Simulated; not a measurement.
The numbers below are computed, except where a source is named.
Task: Orbital eigenvalues (eV) of neutral francium, [Rn] 7s1, of relativity; Dirac values are averaged over j with weights 2j + 1. Spin-unpolarised spherical Kohn-Sham, LDA (Slater exchange, Perdew-Wang correlation), point nucleus unless stated (finite: rms radius 5.6951 fm), a radial shooting solver on a logarithmic mesh with Libxc functionals. A level marked "c x" has the speed of light scaled by that factor.

shell  non-rel.
3p      -3499.6
3d      -3022.8
4s      -894.19
4p      -779.55
4d      -566.33
4f      -273.49
5s      -177.13
5p      -135.32
5d      -64.239
6s      -22.904
6p      -12.683
7s      -2.0742

Give the values at the level "Dirac, c x 10".

Result: 
shell  Dirac, c x 10  change of magnitude (%)
3p           -3502.1                    +0.07
3d           -3022.6                    -0.01
4s           -895.77                    +0.18
4p           -780.14                    +0.08
4d           -566.23                    -0.02
4f           -273.20                    -0.10
5s           -177.45                    +0.19
5p           -135.40                    +0.06
5d           -64.178                    -0.09
6s           -22.944                    +0.17
6p           -12.681                    -0.01
7s           -2.0760                    +0.08

Cost: of two timed runs behind this, the shorter needed 0.16 s of wall time and the longer 0.23 s, on one thread (processor not recorded).
